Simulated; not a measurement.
Q: Coulomb parameter of the 5f shell of the einsteinium ion Es3+ in the model configuration [Rn] 5f9 7s1, as a second difference U = [E(n + 1) + E(n - 1) - 2 E(n)] / (1)^2 with all orbitals relaxed. "Bare": the charge of the atom changes with n. "Screened": the 7s shell takes up the change at fixed total charge, which measures U(5f,5f) + U(7s,7s) - 2 U(5f,7s). Calculated with a radial shooting solver on a logarithmic mesh with Libxc functionals: Dirac Kohn-Sham, PBE, spin-unpolarised, spherical densities, point nucleus; open shells are shared between the two j in proportion to 2j + 1. Estimate both.

A: U(bare) = 16.166 eV, U(screened by 7s) = 4.891 eV.

Cost: 5 timed runs behind this took 0.18 to 0.19 s of wall time each (median 0.19 s), on one thread (processor not recorded).
